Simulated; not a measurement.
Results of a calculation; reference values are marked as such.
Valence configurations of Pu (all share [Rn]). Level of theory: scalar-relativistic Kohn-Sham, BLYP, spin-polarised, spherical densities, finite nucleus; open shells are filled with parallel spins first (spin-orbit coupling, left out, can overturn this in heavy ions); Fermi nuclear charge, rms radius 5.8948 fm (a radial shooting solver on a logarithmic mesh with Libxc functionals). Energies are relative to 5f6 7s2; eigenvalues in eV for spin up.

valence          E (eV)  moment (Bohr magnetons)    e(5f)   e(6d)   e(7p)   e(7s)
5f6 7s2           0.000                        6   -2.645       -       -  -3.855
5f5.5 6d0.5 7s2   0.911                        6   -4.232  -1.899       -  -4.163
5f6 6d0.5 7s1.5   0.988                        7   -2.312  -1.325       -  -3.845
5f5.5 7s2 7p0.5   1.455                        6   -5.469       -  -1.438  -4.822
5f6 6d1 7s1       1.855                        8   -2.009  -1.247       -  -3.840
5f5 6d1 7s2       2.389                        6   -5.856  -2.368       -  -4.428
5f6 6d1.5 7s0.5   3.155                        8   -1.821  -1.167       -  -3.775
5f5 7s2 7p1       4.107                        6   -8.425       -  -1.925  -5.735
5f4 6d2 7s2       7.137                        6   -9.201  -3.280       -  -4.872
5f4.5 7s2 7p1.5   8.029                        6  -11.481       -  -2.384  -6.608

NIST lists [Rn] 5f6 7s2 as the ground configuration; this level of theory agrees among the configurations tried. The energies are those of spherical high-spin densities, not of single terms.

Time and hardware: 10 timed runs behind this needed 0.33 to 0.37 s of wall time each (median 0.34 s), on one thread (processor not recorded).
